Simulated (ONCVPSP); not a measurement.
**Building the ONCV potential for Ir (Z = 77) (PBE, scalar-relativistic).**

ONCVPSP 4.0.1 was run on this input:

```
# ATOM AND REFERENCE CONFIGURATION
# atsym  z   nc   nv     iexc    psfile
  Ir 77.00   10    4        4      upf
#
#   n    l    f
    1    0    2.00
    2    0    2.00
    2    1    6.00
    3    0    2.00
    3    1    6.00
    3    2   10.00
    4    0    2.00
    4    1    6.00
    4    2   10.00
    4    3   14.00
    5    0    2.00
    5    1    6.00
    5    2    8.00
    6    0    1.00
#
# PSEUDOPOTENTIAL AND OPTIMIZATION
# lmax
    2
#
#   l,   rc,      ep,       ncon, nbas, qcut
    0    1.85    0.00    4    7    5.60
    1    1.40    0.00    3    6    7.90
    2    1.85    0.00    4    9    8.40
#
# LOCAL POTENTIAL
# lloc, lpopt,  rc(5),   dvloc0
    4    5    0.90   -1.00
#
# VANDERBILT-KLEINMAN-BYLANDER PROJECTORs
# l, nproj, debl
    0    2    4.00
    1    2    0.70
    2    2    1.50
#
# MODEL CORE CHARGE
# icmod, fcfact, rcfact
    0    0.00    0.00
#
# LOG DERIVATIVE ANALYSIS
# epsh1, epsh2, depsh
   -5.00    5.00    0.04
#
# OUTPUT GRID
# rlmax, drl
    6.00    0.01
#
# TEST CONFIGURATIONS
# ncnf
    4
# nvcnf
#   n    l    f
    4
    5    0    2.00
    5    1    6.00
    5    2    7.00
    6    0    2.00
#
    4
    5    0    2.00
    5    1    6.00
    5    2    7.00
    6    0    1.00
#
    4
    5    0    2.00
    5    1    6.00
    5    2    7.00
    6    0    0.00
#
    5
    5    0    2.00
    5    1    6.00
    5    2    7.00
    6    0    0.00
    6    1    1.00
#
```

Command:

```bash
oncvpsp.x < Ir.dat > Ir.out
```

The program printed (shortened: citation, most of the input echo, consistency checks and plot data are left out):

```
ONCVPSP  (Optimized Norm-Conservinng Vanderbilt PSeudopotential)
scalar-relativistic version 4.0.1

#   n    l    f        energy (Ha)
    1    0    2.00    -2.7979535E+03
    2    0    2.00    -4.8936712E+02
    2    1    6.00    -4.2506301E+02
    3    0    2.00    -1.1438513E+02
    3    1    6.00    -9.5585886E+01
    3    2   10.00    -7.4912226E+01
    4    0    2.00    -2.4326084E+01
    4    1    6.00    -1.8161803E+01
    4    2   10.00    -1.0596072E+01
    4    3   14.00    -2.1881926E+00
    5    0    2.00    -3.5069344E+00
    5    1    6.00    -1.9221124E+00
    5    2    8.00    -1.9906832E-01
    6    0    1.00    -2.0395188E-01

Reference configufation results
  iterations    26
  all-electron total energy (Ha)   -1.78275618D+04

Begin loop to  construct optimized pseudo wave functions
and semi-local pseudopoentials for all angular momenta

Calculating optimized projector #   1

 for l=   0

    Fraction of norm inside rc  0.986955
    Optimizing pswf for qcut=   5.60 a_B^-1,  ecut=  15.69 Ha
    Residual kinetic energy error=  4.36D-05 Ha

    Energy error per electron        Cutoff
         Ha          eV             Ha
         0.01000     0.27211        5.91
         0.00100     0.02721        7.70
         0.00010     0.00272       14.05
         0.00001     0.00027       33.85

Calculating optimized projector #   2

 for l=   0

    Fraction of norm inside rc  0.119883
    Optimizing pswf for qcut=   5.60 a_B^-1,  ecut=  15.69 Ha
    Residual kinetic energy error=  2.03D-04 Ha

    Energy error per electron        Cutoff
         Ha          eV             Ha
         0.01000     0.27211        5.00
         0.00100     0.02721       11.75
         0.00010     0.00272       22.08
         0.00001     0.00027       47.37

WARNING wellstate: negative energy specified for n= 6 l=  1
WARNING scattering state with energy  0.25000000
WARNING will be used for the first projector

   Wellstate for l =  1  n =  6
     eigenvalue =   0.2500
     asymptotic potential =   0.7500
     half-point radius =  3.6845

Calculating optimized projector #   1

 for l=   1

    Fraction of norm inside rc  0.774403
    Optimizing pswf for qcut=   7.90 a_B^-1,  ecut=  31.20 Ha
    Residual kinetic energy error=  7.83D-05 Ha

    Energy error per electron        Cutoff
         Ha          eV             Ha
         0.01000     0.27211       16.02
         0.00100     0.02721       24.97
         0.00010     0.00272       30.72
         0.00001     0.00027       81.57

Calculating optimized projector #   2

 for l=   1

    Fraction of norm inside rc  0.061409
    Optimizing pswf for qcut=   7.90 a_B^-1,  ecut=  31.20 Ha
    Residual kinetic energy error=  3.74D-05 Ha

    Energy error per electron        Cutoff
         Ha          eV             Ha
         0.01000     0.27211        8.99
         0.00100     0.02721       22.31
         0.00010     0.00272       28.75
         0.00001     0.00027       44.35

   Wellstate for l =  2  n =  6
     eigenvalue =   1.3009
     asymptotic potential =   1.8009
     half-point radius =  3.0026

Calculating optimized projector #   1

 for l=   2

    Fraction of norm inside rc  0.622489
    Optimizing pswf for qcut=   8.40 a_B^-1,  ecut=  35.30 Ha
    Residual kinetic energy error=  5.29D-09 Ha

    Energy error per electron        Cutoff
         Ha          eV             Ha
         0.01000     0.27211       14.22
         0.00100     0.02721       18.87
         0.00010     0.00272       23.01
         0.00001     0.00027       26.60

Calculating optimized projector #   2

 for l=   2

    Fraction of norm inside rc  0.198184
    Optimizing pswf for qcut=   8.40 a_B^-1,  ecut=  35.30 Ha
    Residual kinetic energy error=  1.06D-08 Ha

    Energy error per electron        Cutoff
         Ha          eV             Ha
         0.01000     0.27211       14.84
         0.00100     0.02721       19.09
         0.00010     0.00272       22.71
         0.00001     0.00027       25.95

Construct Vanderbilt / Kleinmman-Bylander projectors

B matrix Hermiticity error, ll=   0
   1   2    5.0826E-04

  Orthonormal projector coefficients  1.9948E+01  2.3479E+00

B matrix Hermiticity error, ll=   1
   1   2    3.3837E-04

  Orthonormal projector coefficients  1.6957E+01  2.0669E+00

B matrix Hermiticity error, ll=   2
   1   2    2.1992E-04

  Orthonormal projector coefficients  9.8987E+00  8.0268E-01

Pseudoatom total energy -105.635218

Diagnostic tests using Vanderbilt-Kleinman-Bylander pseudopotentials
  1 or more projectors used as specified by nproj input data

   l    rcore       rmatch      e in        delta e   norm test  slope test

   0   1.8545510   1.9108592  -3.5069344  -0.0000060   0.9999192   0.9998908
   0   1.8545510   1.9108592  -0.2039519   0.0000018   1.0000246   1.0000161

   1   1.4000183   1.4425258  -1.9221124   0.0000458   1.0001978   1.0002510
   1   1.4000183   1.4425258   0.2500000   0.0000023   1.0005074   1.0005074

   2   1.8545510   1.9108592  -0.1990683   0.0000000   1.0000830   1.0000939
   2   1.8545510   1.9108592   1.3009317   0.0000104   1.0003090   1.0003090

 Testing for bound ghosts
   n   l    E NL Schr. Eq   E Basis Diag.   E Cutoff

   1   0       -3.506940       -3.506900     55.76
       0                       -2.903608     55.76  WARNING - GHOST(-)
   2   0       -0.203950       -0.180827     55.76

   2   1       -1.922067       -1.922043     79.13

   3   2       -0.199068       -0.196440    128.83

 Testing for highly-localized positive-energy ghosts
       l    <radius>/rc     E Basis Diag.   E Cutoff

       1        0.765449        8.260607     79.13  WARNING - GHOST(+)

Test configuration 0

   n   l     f        eae           eps        diff
   1   0  2.0000-2797.95346224
   2   0  2.0000 -489.36712445
   2   1  6.0000 -425.06301074
   3   0  2.0000 -114.38512580
   3   1  6.0000  -95.58588597
   3   2 10.0000  -74.91222613
   4   0  2.0000  -24.32608432
   4   1  6.0000  -18.16180259
   4   2 10.0000  -10.59607216
   4   3 14.0000   -2.18819263
   5   0  2.0000   -3.50693436   -3.50694040   -6.04D-06
   5   1  6.0000   -1.92211241   -1.92206664    4.58D-05
   5   2  8.0000   -0.19906832   -0.19906830    2.04D-08
   6   0  1.0000   -0.20395188   -0.20395013    1.76D-06

    Total energies and differences
      AE_ref= -1.78275618D+04  AE_tst= -1.78275618D+04  dif=  0.00D+00
      PS_ref= -1.05635218D+02  PS_tst= -1.05635218D+02  dif= -9.95D-14
      PSP excitation error=  9.95D-14

Test configuration 1

   n   l     f        eae           eps        diff
   1   0  2.0000-2798.04809588
   2   0  2.0000 -489.46589911
   2   1  6.0000 -425.16167727
   3   0  2.0000 -114.48286607
   3   1  6.0000  -95.68361679
   3   2 10.0000  -75.01033426
   4   0  2.0000  -24.42333224
   4   1  6.0000  -18.25911217
   4   2 10.0000  -10.69358011
   4   3 14.0000   -2.28550074
   5   0  2.0000   -3.60091853   -3.59952923    1.39D-03
   5   1  6.0000   -2.01014307   -2.00999203    1.51D-04
   5   2  7.0000   -0.26266829   -0.26290808   -2.40D-04
   6   0  2.0000   -0.23267220   -0.23251820    1.54D-04

    Total energies and differences
      AE_ref= -1.78275618D+04  AE_tst= -1.78275495D+04  dif=  1.23D-02
      PS_ref= -1.05635218D+02  PS_tst= -1.05622923D+02  dif=  1.23D-02
      PSP excitation error= -3.72D-05

Test configuration 2

   n   l     f        eae           eps        diff
   1   0  2.0000-2798.35470907
   2   0  2.0000 -489.77016094
   2   1  6.0000 -425.46599407
   3   0  2.0000 -114.78754322
   3   1  6.0000  -95.98829847
   3   2 10.0000  -75.31483082
   4   0  2.0000  -24.72827796
   4   1  6.0000  -18.56402584
   4   2 10.0000  -10.99838306
   4   3 14.0000   -2.59031417
   5   0  2.0000   -3.90655020   -3.90640080    1.49D-04
   5   1  6.0000   -2.31690693   -2.31699506   -8.81D-05
   5   2  7.0000   -0.56312981   -0.56323678   -1.07D-04
   6   0  1.0000   -0.49856597   -0.49844914    1.17D-04

    Total energies and differences
      AE_ref= -1.78275618D+04  AE_tst= -1.78271865D+04  dif=  3.75D-01
      PS_ref= -1.05635218D+02  PS_tst= -1.05259854D+02  dif=  3.75D-01
      PSP excitation error= -2.95D-05

Test configuration 3

   n   l     f        eae           eps        diff
   1   0  2.0000-2798.70196854
   2   0  2.0000 -490.11424978
   2   1  6.0000 -425.81016652
   3   0  2.0000 -115.13187023
   3   1  6.0000  -96.33263159
   3   2 10.0000  -75.65896240
   4   0  2.0000  -25.07279106
   4   1  6.0000  -18.90848291
   4   2 10.0000  -11.34267453
   4   3 14.0000   -2.93449682
   5   0  2.0000   -4.25079574   -4.25256495   -1.77D-03
   5   1  6.0000   -2.66153524   -2.66204110   -5.06D-04
   5   2  7.0000   -0.89701874   -0.89697698    4.18D-05

    Total energies and differences
      AE_ref= -1.78275618D+04  AE_tst= -1.78265445D+04  dif=  1.02D+00
      PS_ref= -1.05635218D+02  PS_tst= -1.04617738D+02  dif=  1.02D+00
      PSP excitation error= -1.74D-04

Test configuration 4

   n   l     f        eae           eps        diff
   1   0  2.0000-2798.41621124
   2   0  2.0000 -489.83049392
   2   1  6.0000 -425.52628210
   3   0  2.0000 -114.84830485
   3   1  6.0000  -96.04905201
   3   2 10.0000  -75.37548751
   4   0  2.0000  -24.78925857
   4   1  6.0000  -18.62497091
   4   2 10.0000  -11.05924460
   4   3 14.0000   -2.65115986
   5   0  2.0000   -3.96769516   -3.96904912   -1.35D-03
   5   1  6.0000   -2.37802698   -2.37851093   -4.84D-04
   5   2  7.0000   -0.61840507   -0.61841367   -8.60D-06
   6   1  1.0000   -0.29525067   -0.29524320    7.47D-06

    Total energies and differences
      AE_ref= -1.78275618D+04  AE_tst= -1.78269486D+04  dif=  6.13D-01
      PS_ref= -1.05635218D+02  PS_tst= -1.05022032D+02  dif=  6.13D-01
      PSP excitation error= -3.45D-05
```

Note: ghosts flagged at negative energy: s at -79.0 eV; GHOST(+) flagged for p at 224.8 eV. A true bound ghost makes a file unfit for plane-wave use.

The run took about 5.1 s on one core of a shared server CPU.
